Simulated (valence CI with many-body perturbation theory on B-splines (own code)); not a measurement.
## Questions on W³⁺

Computed by valence CI with perturbative core correlation (CI+MBPT): three valence electrons over a frozen Dirac-Fock core [Xe] 4f14, a basis of 7 s, 7 p, 8 d, 6 f, 4 g, 1 h functions for each j, with the one-electron correlation potential Σ1 (screened to all orders), the two-electron term Σ2, the three-electron term Σ3, Breit, model QED; selected single and double excitations, second order for the rest (own B-spline code, finite nucleus).

Set against measurement, 28 firmly paired levels are off by 984 cm⁻¹ on average, the worst by 1986. With 3 doubtful pairs counted in, the figures over all 31 are 1017 and 1986. The measured levels come from a selection out of J. Phys. B 45, 035001 (2012). Only levels of the ground parity were solved; by the run's estimate the other parity begins above the calculated levels, which can be wrong where configurations are misplaced. One more measured level in the calculated range could not be paired, and is not counted in the errors above.

Names give the largest LS component (configuration and term), which can be under half, so a name can repeat, a term be missing and a line seem to break the LS rules; names also repeat where a configuration has a term twice.

Rates and lifetimes use the calculated energies. Strong lines usually hold to 10 to 20 %, long lifetimes can be off by a factor of two.

**Question.** What is the ground level?

**Answer.** 5d³ ⁴F_3/2, composition 88 % 5d³ ⁴F + 10 % 5d³ ²D, g = 0.453.

**Question.** How is the term ⁴F of the ground level split?

**Answer.** J = 3/2 at 0.0, J = 5/2 at 3443, J = 7/2 at 6657, J = 9/2 at 9254 cm⁻¹.

**Question.** How well does LS coupling describe the low levels?

**Answer.** Among the lowest 20 levels the leading LS term, summed over configurations, holds 78 % on average. For single configurations the figures are 76 % in LS and 72 % in jj coupling. Terms mix most in the J = 3/2 level at 10772 cm⁻¹, where the leading one holds 42 %.

**Question.** What is the ionisation energy?

**Answer.** 37.918 eV; NIST lists 38.2 ± 0.4 eV (semi-empirical).

Run time: the run behind this needed 1.7 min of wall time on one thread of Arm Neoverse N1. The host was shared with other jobs, which can slow a run.
